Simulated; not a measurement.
The numbers below are computed, except where a source is named.
Polarisability of neutral magnesium, [Ne] 3s2, at imaginary frequency. Level of theory: non-relativistic Kohn-Sham, LDA (Slater exchange, Perdew-Wang correlation), spin-polarised, spherical densities, point nucleus (a radial shooting solver on a logarithmic mesh with Libxc functionals). Response by self-consistent Sternheimer equations with the Hartree and adiabatic LDA kernel.

| w (hartree) | alpha1(iw) (bohr^3) | alpha2(iw) (bohr^5) |
|---|---|---|
| 0.00266 | 71.37 | 869.7 |
| 0.0143 | 70.82 | 866.1 |
| 0.0360 | 67.94 | 846.6 |
| 0.0697 | 60.03 | 789.2 |
| 0.118 | 46.39 | 673.8 |
| 0.186 | 30.84 | 508.8 |
| 0.280 | 18.21 | 336.7 |
| 0.413 | 10.00 | 198.7 |
| 0.605 | 5.314 | 107.2 |
| 0.892 | 2.795 | 53.71 |
| 1.35 | 1.476 | 24.95 |
| 2.12 | 0.7752 | 10.54 |
| 3.59 | 0.3775 | 3.852 |
| 6.94 | 0.1429 | 1.088 |
| 17.5 | 0.02963 | 0.1784 |

Static values: alpha1 = 71.39 bohr^3 (10.58 angstrom^3; uncoupled 122.2), alpha2 = 869.8 bohr^5, alpha3 = 16740 bohr^7. C6 = 623.0, C8 = 43800, triple-dipole C9 = 33020 atomic units. One-pole (London) frequency 4 C6 / (3 alpha1^2) = 0.163 hartree, against 0.175 for minus the highest occupied eigenvalue. The dipole shielding factor is 1.000, as the force sum rule N/Z = 1.000 demands. Recommended static value: 71.2 bohr^3 (Schwerdtfeger and Nagle, 2023 table).

Timing: the calculation behind this needed 3 s on one thread (processor not recorded).
